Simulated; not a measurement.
`C[O][Ga]([F])[SH]` and `C[O][Ga]([NH2])[F]` differ in one atom or group.

PBE0-D4/def2-TZVP geometries, multiplicity 1. Each molecule was computed in one conformer, which needn't be the lowest.

Scalar relativity is left out up to krypton.

```json
{"property": "HOMO energy (PBE0/def2-TZVPP) / eV", "`C[O][Ga]([F])[SH]`": "-8.02"}
{"property": "LUMO energy (B3LYP/def2-TZVPP) / eV", "`C[O][Ga]([F])[SH]`": "-1.46"}
{"property": "size of the dipole moment (B3LYP/def2-TZVPP) / D", "`C[O][Ga]([F])[SH]`": "1.58"}
{"property": "LUMO energy (PBE/def2-TZVPP) / eV", "`C[O][Ga]([F])[SH]`": "-2.08"}
{"property": "HOMO energy (PBE/def2-TZVPP) / eV", "`C[O][Ga]([F])[SH]`": "-6.62"}
{"property": "HOMO energy (ωB97M-V/def2-TZVPP) / eV", "`C[O][Ga]([F])[SH]`": "-10.26"}
```

Question: What does the change do to each property? (An estimate is asked.)

Answer: the program gave:
| property | `C[O][Ga]([NH2])[F]` | shift |
| --- | --- | --- |
| HOMO energy (PBE0/def2-TZVPP) / eV | -7.73 | 0.29 |
| LUMO energy (B3LYP/def2-TZVPP) / eV | -1.03 | 0.43 |
| size of the dipole moment (B3LYP/def2-TZVPP) / D | 1.67 | 0.09 |
| LUMO energy (PBE/def2-TZVPP) / eV | -1.62 | 0.46 |
| HOMO energy (PBE/def2-TZVPP) / eV | -6.23 | 0.39 |
| HOMO energy (ωB97M-V/def2-TZVPP) / eV | -10.12 | 0.14 |

With PBE0 the HOMO rises by 0.29 eV and the LUMO rises by 0.46 eV, so the gap widens by about 0.17 eV. PBE moves the HOMO by 0.39 eV and ωB97M-V by 0.14 eV. Dipoles are sizes alone; their direction can turn.

B3LYP here is the variant with VWN-RPA as its local correlation; programs differ in this.

Positive LUMOs are unbound, so they and the gaps depend on the basis.

Wall-clock times of runs on species here (9 to 10 atoms): PBE0-D4/def2-TZVPP single point (2 runs), 4 to 4.6 s each on 2 threads; B97M-V/def2-TZVPP single point, 12 s on 2 threads; PBE0-D4/def2-TZVP relaxation (2 runs), 14 to 27 s each on one NVIDIA H100 GPU, with 2 threads; PBE0-D4/def2-TZVP vibrational analysis, 81 s on one NVIDIA H100 GPU, with 2 threads. The processor was AMD EPYC 7R13. The hosts and some GPUs were shared, so the times are rough. The program was a development build.
